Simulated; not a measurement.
Cl$_{2}$Sr, singlet, geometry from GFN2-xTB (such geometries of metal compounds can be far from the true shape) (core potentials on Sr).

The program was given this input:
Input:
```yaml
crystal:
  periodic: [false, false, false]
  atoms:
    - {symbol: Sr, position_ang: [0.29122395, -0.61094818, 0.12088586]}
    - {symbol: Cl, position_ang: [1.08031446, 1.07365832, -1.54654975]}
    - {symbol: Cl, position_ang: [-1.73128564, 0.29199055, 1.27633429]}
basis:
  gaussian:
    orbitals: def2-SV_P_.json
hamiltonian:
  xc: pbe
```
The basis file holds def2-SV(P) in the JSON format of the Basis Set Exchange.

What does this run give for the number of basis functions, total energy?


```json
{
 "number_of_basis_functions": "59",
 "total_energy": "-950.6039 Eh"
}
```
